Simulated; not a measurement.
InMe2Br (C₂H₆BrIn). Charge 0, multiplicity 1. Geometry r2SCAN-D4/def2-SVP; atoms count from 1.

```xyz
10

In    0.377    0.254   -0.025
C    -1.132    0.957   -1.393
H    -2.010    1.308   -0.830
H    -1.446    0.142   -2.062
H    -0.723    1.786   -1.986
C     0.587   -1.324    1.429
H     1.556   -1.221    1.935
H     0.538   -2.301    0.925
H    -0.225   -1.269    2.169
Br    2.477    1.667   -0.161
```

In the def2 sets In takes a core potential; there is no spin–orbit coupling.

(1) Estimate the Mulliken populations from the PBE0/def2-TZVP orbitals of the program.

(2) And the Mayer bond orders between heavy atoms (over 0.3)?

Answers

(1) 
| atom | charge (e) |
| --- | --- |
| In1 | 0.79 |
| C2 | -0.64 |
| H3 | 0.15 |
| H4 | 0.15 |
| H5 | 0.17 |
| C6 | -0.64 |
| H7 | 0.17 |
| H8 | 0.15 |
| H9 | 0.15 |
| Br10 | -0.44 |
Mulliken values depend strongly on the basis.

(2) In1–C2 0.93 (2.16 Å); In1–C6 0.93 (2.16 Å); In1–Br10 0.89 (2.53 Å).
